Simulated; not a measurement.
CH5FO2Si can be A, `O[SiH2]OCF`, or B, `OC(O)(F)[SiH3]`.

Computed with an electronic-structure code on PBE0-D4/def2-TZVP structures; ΔE is electronic, products minus reactants. CBS: MP2 limit from def2 TZ/QZ plus the TZ coupled-cluster correction, frozen cores. Functionals use def2-TZVPP. B3LYP here is the variant with VWN-RPA as its local correlation; programs differ in this. Each species was taken in one conformer, which may not be the lowest.

Which isomer does CCSD(T)/CBS put lower? Give the gap. (An estimate is asked.)

The program gave: A, by 60.4 kcal/mol.

Give E(B) − E(A) in kcal/mol with HF/def2-TZVPP, PBE0-D4, B3LYP, CCSD/def2-TZVPP, B3LYP-D4, r2SCAN-D4, ωB97M-V. (Best estimate.)

Computed: HF/def2-TZVPP 65.5, PBE0-D4 55.8, B3LYP 59.7, CCSD/def2-TZVPP 60.9, B3LYP-D4 59.3, r2SCAN-D4 57.5, ωB97M-V 58.2. None reverses the order clearly.

Largest T1 diagnostic: 0.013.

From PBE to PBE0 (25 % exact exchange), in def2-TZVPP and without D4, E(B) − E(A) moves by +2.7 kcal/mol. In def2-TZVPP, CCSD(T) changes the Hartree–Fock value by −5.8 kcal/mol (the triples alone add −1.2 kcal/mol) and MP2 changes it by −3.1 kcal/mol.

Wall-clock times of runs on species here (10 atoms): PBE0-D4/def2-TZVPP single point (2 runs), 2.2 to 3.9 s each; CCSD(T)/def2-TZVPP single point (2 runs), 1.8 to 3.5 min each. They ran on 4 threads of Arm Neoverse N1 or Arm Neoverse V2. The hosts were shared with other jobs. The program was a development build.
